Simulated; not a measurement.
C₈H₅NO₂Os⁺, that is OsCp(CO)2(CN) with one electron fewer. Total charge 1; doublet. Geometry PBE-D4/def2-SVP; atoms count from 1.

Cartesian coordinates in Å:
```
Os -0.112 -0.131 0.637
C 0.118 1.482 -1.005
C -1.014 0.650 -1.314
C -0.527 -0.684 -1.556
C 0.912 -0.672 -1.391
C 1.304 0.652 -1.047
H 0.089 2.560 -0.793
H -2.060 0.978 -1.375
H -1.138 -1.550 -1.846
H 1.582 -1.532 -1.522
H 2.331 0.993 -0.861
C 1.025 0.484 2.068
O 1.722 0.884 2.889
C 0.083 -1.884 1.410
O 0.196 -2.950 1.825
C -1.742 0.230 1.665
N -2.770 0.489 2.218
```

In the def2 sets Os takes a core potential; there is no spin–orbit coupling. Single mean-field runs in def2-TZVP are fitted with def2-universal-jkfit.

Question: Estimate the Mulliken populations from the PBE0/def2-TZVP orbitals of the program.

Answer: 
```tsv
atom	charge (e)	spin (α − β)	d electrons
Os1	0.71	0.54	6.29
C2	-0.10	0.09	–
C3	-0.17	-0.03	–
C4	-0.13	0.08	–
C5	-0.13	-0.01	–
C6	-0.16	-0.02	–
H7	0.21	0.00	–
H8	0.22	0.00	–
H9	0.21	0.00	–
H10	0.21	0.00	–
H11	0.21	0.00	–
C12	0.08	0.01	–
O13	0.00	0.02	–
C14	0.07	0.01	–
O15	0.00	0.01	–
C16	-0.23	-0.12	–
N17	-0.01	0.42	–
```
Mulliken values depend strongly on the basis.

Question: Where does the spin sit?

Answer: Summed by element: Os 0.54, C 0.02, H -0.01, O 0.03, N 0.42, of 1 unpaired in all. Largest on single atoms: Os1 0.54, N17 0.42, C16 -0.12.

Question: And the Mayer bond orders between heavy atoms (over 0.3)?

Answer: Os1–C2 0.41 (2.31 Å); Os1–C3 0.38 (2.29 Å); Os1–C4 0.42 (2.30 Å); Os1–C5 0.35 (2.34 Å); Os1–C6 0.35 (2.34 Å); Os1–C12 1.10 (1.93 Å); Os1–C14 1.10 (1.92 Å); Os1–C16 1.04 (1.96 Å); C2–C3 1.25 (1.44 Å); C2–C6 1.18 (1.45 Å); C3–C4 1.24 (1.44 Å); C4–C5 1.17 (1.45 Å); C5–C6 1.28 (1.42 Å); C12–O13 2.38 (1.15 Å); C14–O15 2.38 (1.15 Å); C16–N17 2.55 (1.20 Å).
